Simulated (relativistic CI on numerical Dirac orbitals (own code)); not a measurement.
**Hs XCII: sensitivity of the levels to the model**

Base calculation: Dirac-Coulomb-Breit CI, orbitals from a KLI potential per configuration, QED by a radiative potential, unscaled Slater integrals.

Configurations in the expansion (outside the closed core [Ne]): 3s2 3p5, 3s2 3p4 3d, 3s 3p6, 3s 3p5 3d, 3s 3p4 3d2, 3p6 3d, 3s2 3p4 4s, 3s2 3p3 3d 4p, 3s2 3p4 4p, 3s 3p4 3d 4s, 3p6 4s, 3s2 3p4 4d, 3s2 3p3 3d 4s, 3s2 3p2 3d2 4s, 3s 3p3 3d2 4s, 3s2 3p2 3d 4s2, 3s2 3p2 3d 4s 4p, 3s2 3p2 3d 4s 4d. Double excitations out of closed p, d and f shells are left out; levels of such configurations are missing from the list, as are those of other unlisted configurations, and high levels can miss mixing partners.

Variants: (1) Breit term removed; (2) one mean potential for all configurations. Shifts of the energy above 3s2 3p5 2P°_3/2, in eV, for the lowest level and the first level of each name with at least 55 % of one term (blank where a level changes its place among those of its configuration and J or its character, or is not in the variant):

| Level | Base | Δ(1) | Δ(2) |
| --- | --- | --- | --- |
| 3s2 3p5 2P°_3/2 | 0.00 | 0.00 | 0.00 |
| 3s2 3p4 3d 4F_9/2 | 837.58 | +15.23 | -0.89 |
| 3s2 3p4 3d 2P_1/2 | 854.95 | +12.09 | -0.89 |
| 3s2 3p4 3d 2D_5/2 | 887.19 | +11.09 | -0.89 |
| 3s2 3p5 2P°_1/2 | 2395.43 | +22.71 | 0.00 |
| 3s2 3p4 3d 4D_1/2 | 2763.38 | +24.16 | -0.67 |
| 3s2 3p4 3d 2G_7/2 | 2783.74 | +31.71 | -0.88 |
| 3s 3p5 3d 4P°_1/2 | 3134.57 | +7.43 | -0.66 |
| 3s 3p5 3d 2P°_1/2 | 3216.13 | +8.12 | -0.65 |
| 3s 3p5 3d 2F°_5/2 | 3217.09 | +10.10 | -0.65 |
| 3s 3p5 3d 2D°_3/2 | 3223.90 | +8.72 | -0.65 |
| 3s2 3p4 3d 2G_9/2 | 3236.06 | +39.81 | -0.88 |
| 3s 3p4 3d2 4F_3/2 | 3582.98 | +10.64 | -1.34 |
| 3s 3p5 3d 4F°_9/2 | 3588.33 | +20.83 | -0.68 |

At this charge energies of transitions that change n are usually good to better than 1 %, and those within a shell (Δn = 0) to a few per cent.

Ionisation energy from the two ground configurations alone: base 14409.5 eV; Breit term removed 14432 eV. The NIST ASD value (theoretical) is 14400 eV.

LS names give the leading component of a level, which can be under half, so a name can repeat, a term be missing and a line seem to break the LS rules.

Run times: 3 timed runs behind this needed 0.68 to 0.91 s of wall time each, on one thread of Intel Xeon 6975P-C (Granite Rapids). The hosts were shared, so the times are rough.
